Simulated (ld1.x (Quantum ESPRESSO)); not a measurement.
LDA (PZ) ultrasoft dataset for iron (Fe), scalar-relativistic all-electron reference.

ld1.x (Quantum ESPRESSO) 7.5 was run on this input:

```
&input
   title='Fe', zed=26., rel=1, dft='PZ', iswitch=3,
   config='[Ar] 3d6 4s2 4p0',
   nld=3, rlderiv=2.05, eminld=-9.0, emaxld=5.0, deld=0.04
 /
 &inputp
   pseudotype=3, tm=.true., lloc=-2, rcloc=1.55,
   nlcc=.true., new_core_ps=.true.,
   which_augfun='PSQ', rmatch_augfun=0.25,
   file_pseudopw='Fe.UPF', file_wfcaegen='ae.wfc', file_wfcncgen='nc.wfc', file_beta='beta', file_chi='chi', file_wfcusgen='us.wfc'
 /
6
3S  1  0   2.00   0.00  1.10  1.30  0.0
4S  2  0   2.00   0.00  1.10  1.30  0.0
3P  2  1   6.00   0.00  0.30  0.35  0.0
4P  3  1   0.00   0.00  0.30  0.35  0.0
3D  3  2   6.00   0.00  1.75  1.90  0.0
3D  3  2   0.00   2.75  1.75  1.90  0.0
 &test
   configts(1)='3s2 3p6 3d6 4s2 4p0'
 /
```

Command:

```bash
ld1.x < Fe.in > Fe.out
```

Resulting log (shortened: banner, matrices, multipoles, cross overlaps and the repeated all-electron block are left out):

```
[... start of the log left out ...]

     --------------------- Generating US pseudopotential ---------------------

      Generating local potential from pseudized AE potential:
      Matching radius rcloc =   1.5500
      Enforcing V''(0)=0 (lloc=-2)

      Local pseudo, rcloc= 1.556 Estimated cut-off energy=    13.17 Ry

      Computing core charge for nlcc:

       r > 0.39 : true rho core
      Core charge pseudized with two Bessel functions
      Integrated core pseudo-charge :   7.05
      Wfc-us  3S rcutus= 1.306  Estimated cut-off energy=    31.49 Ry
      Wfc-us  4S rcutus= 1.306  Estimated cut-off energy=    63.85 Ry
      Wfc-us  3P rcutus= 0.347  Estimated cut-off energy=  1238.20 Ry
      Wfc-us  4P rcutus= 0.347  Estimated cut-off energy=  1259.65 Ry
      Wfc-us  3D rcutus= 1.900  Estimated cut-off energy=    32.49 Ry
      Wfc-us  3D rcutus= 1.900  Estimated cut-off energy=    29.28 Ry

     Q pseudized with Bessel functions
     Expected ecutrho=    5558.2440 due to l1=  2   l2=  2

       Warning: n=2, l=1 expected 0 nodes, found 1
       Setting wfc to zero for this iteration
       (This warning will only be printed once per wavefunction)

       Zero norm: self consistency problem; state:  2 (l=  1, j=0.0)

 %%%%%%%%%%%%%%%%%%%%%%%%%%%%%%%%%%%%%%%%%%%%%%%%%%%%%%%%%%%%%%%%%%%%%%%%%%%%%%
     Error in routine chargeps (1):
     negative rho
 %%%%%%%%%%%%%%%%%%%%%%%%%%%%%%%%%%%%%%%%%%%%%%%%%%%%%%%%%%%%%%%%%%%%%%%%%%%%%%

     stopping ...
```

The run stopped because the pseudo-density turned negative during the self-consistent test, most likely because a state had been found with a wrong node count and its wave set to zero before.

The run took about 0.13 s on one core of a shared server CPU.
